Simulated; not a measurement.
Question: Coherent X-ray form factor from a spherical all-electron density. Method: Dirac Kohn-Sham, LDA (Slater exchange, Perdew-Wang correlation), spin-unpolarised, spherical densities, finite nucleus; Fermi nuclear charge, rms radius of each element as measured or else 0.836 A^(1/3) + 0.57 fm; computed with a radial shooting solver on a logarithmic mesh with Libxc functionals.

sin(theta)/lambda (1/angstrom)  f0 (electrons)
0.05                                    85.804
0.1                                     82.715
0.15                                    78.695
0.2                                     74.441
0.25                                    70.288
0.3                                     66.387
0.4                                     59.498
0.5                                     53.648
0.6                                     48.557
0.8                                     40.227
1                                       33.900
1.25                                    27.786
1.5                                     23.014
2                                       16.904

The species is in the configuration that NIST lists as its ground one. Which atom or ion scatters so?

Answer: The actinium ion Ac2+, [Rn] 7s1. Extrapolating in s^2 from the first two rows gives f0(0) = 86.8, near the electron count 87; among species with that count, the fall with angle is slower the higher Z, and the table is that of Z = 89; from so few rows the species is fixed only to a neighbour or two.

Cost: the run behind this took 0.17 s of wall time on one thread (processor not recorded).
